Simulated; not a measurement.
All-electron atom: Pm3+ in [Xe] 4f2 5d2 (not the ground configuration). Method: scalar-relativistic Kohn-Sham, exchange-only LDA, spin-polarised, spherical densities, point nucleus; open shells are filled with parallel spins first (spin-orbit coupling, left out, can overturn this in heavy ions); computed with a radial shooting solver on a logarithmic mesh with Libxc functionals.

X-ray form factor f0, the Fourier transform of the density (f0(0) = 58):

sin(theta)/lambda (1/angstrom)  f0 (electrons)
0.05                                    57.246
0.1                                     55.165
0.15                                    52.197
0.2                                     48.841
0.25                                    45.490
0.3                                     42.374
0.4                                     37.114
0.5                                     32.957
0.6                                     29.504
0.8                                     23.940
1                                       19.954
1.25                                    16.744
1.5                                     14.520
2                                       10.772

The calculation behind this took 0.27 s of wall time on one thread (processor not recorded).
